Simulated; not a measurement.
One change: `[Cl][SnH2][Si](Cl)(Cl)Cl` becomes `C=CS[Si](Cl)(Cl)Cl`.

PBE0-D4/def2-TZVP geometries, multiplicity 1. Each molecule was computed in one conformer, which needn't be the lowest.

Elements past krypton have def2 core potentials.

```csv
property,`[Cl][SnH2][Si](Cl)(Cl)Cl`
HOMO energy (B3LYP/def2-TZVPP) / eV,-8.04
HOMO energy (ωB97M-V/def2-TZVPP) / eV,-10.24
HOMO energy (PBE0/def2-TZVPP) / eV,-8.26
size of the dipole moment (B3LYP/def2-TZVPP) / D,2.08
HOMO–LUMO gap (B3LYP/def2-TZVPP) / eV,6.39
HOMO–LUMO gap (PBE0/def2-TZVPP) / eV,6.80
```

Q: Give the same properties after the change, and the shifts. (Estimate.)

A: The calculation gave: 
```
                                        property  `C=CS[Si](Cl)(Cl)Cl`  shift
             HOMO energy (B3LYP/def2-TZVPP) / eV                 -6.94   1.10
           HOMO energy (ωB97M-V/def2-TZVPP) / eV                 -9.29   0.95
              HOMO energy (PBE0/def2-TZVPP) / eV                 -7.18   1.08
size of the dipole moment (B3LYP/def2-TZVPP) / D                  1.50  -0.58
           HOMO–LUMO gap (B3LYP/def2-TZVPP) / eV                  6.08  -0.31
            HOMO–LUMO gap (PBE0/def2-TZVPP) / eV                  6.50  -0.30
```

With PBE0 the HOMO rises by 1.08 eV and the LUMO rises by 0.77 eV, so the gap narrows by about 0.31 eV. PBE moves the HOMO by 0.99 eV and ωB97M-V by 0.95 eV. Dipoles are sizes alone; their direction can turn.

B3LYP here is the variant with VWN-RPA as its local correlation; programs differ in this.

Positive LUMOs are unbound, so they and the gaps depend on the basis.

Wall times of runs on species here (8 to 10 atoms): PBE0-D4/def2-TZVPP single point (2 runs), 6 to 7 s each; PBE0-D4/def2-TZVP relaxation (2 runs), 37 to 39 s each. They ran on one NVIDIA H100 GPU, with 2 to 3 threads of AMD EPYC 7R13 (where recorded). Some hosts and some GPUs were shared, and the program was a development build.
